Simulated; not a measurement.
Po LXXXIV, configuration 1s1. Method: scalar-relativistic Kohn-Sham, LB94 model potential, spin-polarised, spherical densities, finite nucleus; open shells are filled with parallel spins first (spin-orbit coupling, left out, can overturn this in heavy ions); Fermi nuclear charge, rms radius 5.5628 fm; computed with a radial shooting solver on a logarithmic mesh with Libxc functionals.

Radial electron density D(r) = 4 pi r^2 rho(r):

```
   r/bohr * D(r) (the largest magnitude, 50.5, reaches the edge; | marks zero)
 0.000863 |    *
 0.001005 |      *
  0.00116 |       *
  0.00134 |         *
  0.00156 |           *
 0.001802 |             *
 0.002097 |                 *
 0.002422 |                    *
  0.00282 |                        *
 0.003256 |                            *
 0.003791 |                                 *
 0.004378 |                                     *
 0.005056 |                                          *
 0.005886 |                                              *
 0.006798 |                                                  *
 0.007914 |                                                     *
  0.00914 |                                                      *
  0.01064 |                                                     *
  0.01229 |                                                   *
  0.01431 |                                              *
  0.01652 |                                        *
  0.01908 |                                *
  0.02221 |                        *
  0.02565 |                 *
  0.02986 |          *
  0.03449 |     *
  0.04015 |  *
  0.04637 |*
  0.05398 *
  0.06234 *
```

D(r) has 1 maximum, at r = 0.00944 bohr.

Time and hardware: the run behind this needed 0.02 s (wall time) on one thread (processor not recorded).
